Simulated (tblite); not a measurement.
C₄H₁₀ClPSi₂.
Atom-mapped SMILES: `[CH3:1][C@@H:2]([Cl:3])[Si@@H:4]([PH2:5])[C:6]#[C:7][SiH3:8]` (hydrogens: H9, H10, H11 on C1; H12 on C2; H13 on Si4; H14, H15 on P5; H16, H17, H18 on Si8)

Computed with GFN2-xTB (tblite), gas phase: L-BFGS steps from a force-field or distance-geometry start until the largest atomic force falls under 0.01 eV/Å.

Step 7: E = -656.1712 eV
```
atom  x, y, z in Å  |  force x, y, z in eV/Å
C1     -1.9662   -1.4706    0.6505    0.090  -0.012   0.021
C2     -1.9372   -0.5567   -0.5580   -0.027   0.008   0.021
Cl3    -3.5852    0.1311   -0.7936    0.030   0.082   0.001
Si4    -0.7074    0.9399   -0.4981   -0.051  -0.081  -0.011
P5     -1.0905    2.2062    1.3290   -0.002  -0.037  -0.123
C6      1.0340    0.2862   -0.4198   -0.101   0.055   0.008
C7      2.1901   -0.0687   -0.3303    0.003  -0.010   0.001
Si8     3.9582   -0.6229   -0.1982   -0.021  -0.016   0.000
H9     -0.9759   -1.9036    0.7930   -0.027   0.020   0.001
H10    -2.2385   -0.9216    1.5511    0.028   0.035  -0.034
H11    -2.6842   -2.2829    0.5115    0.071   0.111   0.010
H12    -1.7625   -1.1518   -1.4540    0.075   0.015  -0.046
H13    -0.9041    1.7108   -1.7442    0.054  -0.144   0.048
H14    -2.2536    2.7633    0.8183   -0.007  -0.045   0.034
H15    -0.3231    3.2484    0.8273    0.013  -0.026   0.083
H16     4.0697   -1.6048    0.8786   -0.063  -0.037   0.056
H17     4.3622   -1.2272   -1.4658   -0.045  -0.021  -0.086
H18     4.8054    0.5311    0.0911   -0.022   0.103   0.016
```

Step 8: E = -656.1758 eV
```
atom  x, y, z in Å  |  force x, y, z in eV/Å
C1     -1.9636   -1.4669    0.6487    0.116  -0.071   0.055
C2     -1.9363   -0.5568   -0.5591    0.052   0.065   0.024
Cl3    -3.5776    0.1347   -0.7920   -0.051   0.105  -0.015
Si4    -0.7059    0.9394   -0.4959   -0.093  -0.112   0.012
P5     -1.0912    2.2007    1.3342    0.000   0.000  -0.170
C6      1.0326    0.2865   -0.4203   -0.110   0.054   0.016
C7      2.1877   -0.0688   -0.3297    0.113  -0.042   0.006
Si8     3.9578   -0.6230   -0.1986   -0.055  -0.009   0.001
H9     -0.9736   -1.9021    0.7914   -0.039   0.036   0.004
H10    -2.2362   -0.9163    1.5466    0.030   0.054   0.011
H11    -2.6815   -2.2783    0.5132    0.041   0.074   0.001
H12    -1.7604   -1.1509   -1.4535    0.079  -0.013  -0.091
H13    -0.9001    1.6963   -1.7467    0.041  -0.090   0.011
H14    -2.2494    2.7622    0.8177   -0.033  -0.061   0.048
H15    -0.3276    3.2450    0.8299    0.035  -0.038   0.103
H16     4.0618   -1.6057    0.8814   -0.049  -0.006   0.018
H17     4.3554   -1.2275   -1.4708   -0.043  -0.002  -0.038
H18     4.7994    0.5378    0.0919   -0.035   0.055   0.005
```

Step 9: E = -656.1799 eV
```
atom  x, y, z in Å  |  force x, y, z in eV/Å
C1     -1.9596   -1.4636    0.6477    0.089  -0.072   0.061
C2     -1.9350   -0.5564   -0.5601    0.098   0.063   0.009
Cl3    -3.5710    0.1403   -0.7908   -0.099   0.107  -0.025
Si4    -0.7065    0.9365   -0.4939   -0.081  -0.099   0.023
P5     -1.0919    2.1948    1.3355   -0.003   0.014  -0.154
C6      1.0307    0.2875   -0.4204   -0.055   0.026   0.028
C7      2.1853   -0.0690   -0.3291    0.140  -0.049   0.006
Si8     3.9568   -0.6232   -0.1990   -0.064   0.000   0.001
H9     -0.9714   -1.9005    0.7903   -0.011   0.036   0.011
H10    -2.2334   -0.9105    1.5426    0.038   0.065   0.050
H11    -2.6780   -2.2725    0.5149    0.000   0.018  -0.004
H12    -1.7568   -1.1497   -1.4544    0.064  -0.020  -0.097
H13    -0.8953    1.6806   -1.7485    0.026  -0.035  -0.039
H14    -2.2466    2.7601    0.8181   -0.062  -0.063   0.047
H15    -0.3307    3.2415    0.8345    0.059  -0.036   0.100
H16     4.0535   -1.6070    0.8847   -0.036   0.030  -0.028
H17     4.3482   -1.2279   -1.4766   -0.043   0.022   0.022
H18     4.7930    0.5453    0.0927   -0.058  -0.008  -0.010
```

Step 10: E = -656.1835 eV
```
atom  x, y, z in Å  |  force x, y, z in eV/Å
C1     -1.9550   -1.4611    0.6478    0.026  -0.029   0.041
C2     -1.9327   -0.5558   -0.5610    0.079   0.014  -0.014
Cl3    -3.5670    0.1472   -0.7901   -0.088   0.080  -0.025
Si4    -0.7084    0.9321   -0.4921   -0.020  -0.047   0.005
P5     -1.0925    2.1896    1.3333   -0.012   0.004  -0.085
C6      1.0292    0.2886   -0.4196    0.020  -0.011   0.041
C7      2.1838   -0.0695   -0.3287    0.088  -0.031   0.001
Si8     3.9551   -0.6234   -0.1993   -0.049   0.009  -0.001
H9     -0.9690   -1.8988    0.7898    0.034   0.024   0.021
H10    -2.2300   -0.9045    1.5400    0.051   0.060   0.064
H11    -2.6748   -2.2669    0.5162   -0.029  -0.030  -0.002
H12    -1.7523   -1.1485   -1.4565    0.036  -0.008  -0.068
H13    -0.8906    1.6662   -1.7503    0.012   0.005  -0.078
H14    -2.2457    2.7570    0.8194   -0.087  -0.052   0.034
H15    -0.3319    3.2381    0.8405    0.078  -0.021   0.078
H16     4.0456   -1.6077    0.8872   -0.023   0.055  -0.060
H17     4.3412   -1.2280   -1.4814   -0.041   0.039   0.068
H18     4.7865    0.5519    0.0932   -0.075  -0.060  -0.021
```

Task: Estimate the geometry and energy of step 11. (The exact step hangs on the optimiser's Hessian estimate; all steps are aligned on step 10, rigid shifts and turns removed.)

Result: E = -656.1861 eV, largest force 0.109 eV/Å
```
atom  x, y, z in Å  |  force x, y, z in eV/Å
C1     -1.9514   -1.4596    0.6486   -0.029   0.017   0.013
C2     -1.9299   -0.5557   -0.5619    0.018  -0.031  -0.029
Cl3    -3.5657    0.1538   -0.7902   -0.034   0.037  -0.020
Si4    -0.7100    0.9281   -0.4910    0.047   0.011  -0.034
P5     -1.0933    2.1858    1.3298   -0.021  -0.015  -0.008
C6      1.0288    0.2891   -0.4182    0.065  -0.035   0.048
C7      2.1836   -0.0702   -0.3285    0.008  -0.005  -0.003
Si8     3.9531   -0.6235   -0.1995   -0.023   0.011  -0.002
H9     -0.9665   -1.8972    0.7899    0.058   0.013   0.027
H10    -2.2266   -0.8992    1.5393    0.061   0.040   0.051
H11    -2.6729   -2.2633    0.5171   -0.034  -0.047   0.008
H12    -1.7483   -1.1477   -1.4592    0.006   0.007  -0.026
H13    -0.8870    1.6559   -1.7529    0.007   0.021  -0.088
H14    -2.2469    2.7537    0.8210   -0.096  -0.037   0.017
H15    -0.3310    3.2353    0.8464    0.084  -0.004   0.053
H16     4.0395   -1.6072    0.8880   -0.012   0.055  -0.063
H17     4.3354   -1.2273   -1.4835   -0.034   0.040   0.080
H18     4.7804    0.5555    0.0933   -0.072  -0.078  -0.024
```

The energy changes by -0.0027 eV. The first-order estimate −F·Δx gives -0.0037 eV and the mean of the old and new forces, exact on a quadratic surface, -0.0027 eV. The step makes an angle of 62° with the force vector and moves no atom by more than 0.011 Å.

The cost below is that of the whole relaxation. Hardware: Arm Neoverse V1, one thread, no GPU, shared host. Cost: 0.72 s.
